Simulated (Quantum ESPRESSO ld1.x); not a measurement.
The numbers below are computed, except where a source is named.
U4+, configuration [Rn] 7p2 (not the ground configuration).

Level of theory: Dirac Kohn-Sham, PW91, spin-unpolarised, spherical densities, point nucleus; open shells are shared between the two j in proportion to 2j + 1 (ld1.x of Quantum ESPRESSO 7.5).

Energy parts (Ry):
| part | energy |
|---|---|
| total | -56162.16 |
| kinetic | 68936.33 |
| electron-nucleus | -144717.58 |
| Hartree | 20576.56 |
| exchange-correlation | -957.47 |

Orbitals (lengths in bohr, moments of r in powers of bohr; r(90%) holds 90 % of the orbital's charge):
orbital      occ.  eigenvalue (Ry)   <1/r>      <r^2>      <r>  r(90%)  small-component weight
1s1/2           2       -8518.4851   123.1  0.0002613  0.01364  0.0253                1.28e-01
2s1/2           2       -1594.2970   31.09   0.003852  0.05649  0.0894                3.01e-02
2p1/2           2       -1537.0842   30.97   0.002656  0.04576  0.0775                3.02e-02
2p3/2           4       -1255.5493   22.79   0.003822  0.05599  0.0910                2.55e-02
3s1/2           2        -405.6621   11.30    0.02492   0.1471   0.217                1.03e-02
3p1/2           2        -379.7486   11.19    0.02240   0.1382   0.209                1.03e-02
3p3/2           4        -314.8780   9.030    0.02853   0.1566   0.235                8.89e-03
3d3/2           4        -274.0051   8.933    0.02141   0.1351   0.210                8.79e-03
3d5/2           6        -260.8547   8.498    0.02304   0.1405   0.217                8.44e-03
4s1/2           2        -106.5366   4.842     0.1156   0.3198   0.458                3.74e-03
4p1/2           2         -94.8805   4.727     0.1154   0.3183   0.462                3.64e-03
4p3/2           4         -77.9594   3.983     0.1430   0.3548   0.513                3.11e-03
4d3/2           4         -59.4452   3.803     0.1425   0.3516   0.521                2.90e-03
4d5/2           6         -56.3352   3.650     0.1512   0.3625   0.536                2.77e-03
4f5/2           6         -32.0176   3.384     0.1450   0.3518   0.546                2.43e-03
4f7/2           8         -31.2069   3.327     0.1494   0.3572   0.553                2.38e-03
5s1/2           2         -26.9274   2.151     0.4956   0.6659   0.939                1.21e-03
5p1/2           2         -22.3974   2.039     0.5381   0.6924   0.985                1.11e-03
5p3/2           4         -18.3572   1.768     0.6641   0.7695    1.09                9.36e-04
5d3/2           4         -11.7036   1.554     0.8312   0.8565    1.24                7.52e-04
5d5/2           6         -11.0923   1.499     0.8825   0.8827    1.28                7.14e-04
6s1/2           2          -7.1325  0.9573      2.182    1.401    1.97                3.33e-04
6p1/2           2          -5.6967  0.8704      2.595    1.526    2.16                2.82e-04
6p3/2           4          -4.8653  0.7675      3.203    1.696    2.40                2.34e-04
7p1/2    0.666667          -2.1887  0.4032      11.30    3.197    4.44                7.78e-05
7p3/2     1.33333          -1.9896  0.3685      13.30    3.470    4.81                6.82e-05

The highest occupied level is 7p3/2 at -27.070 eV. The density falls to 0.001 e/bohr^3 at r = 4.74 bohr.

The run behind this took 0.85 s (wall time) on one thread (processor not recorded).
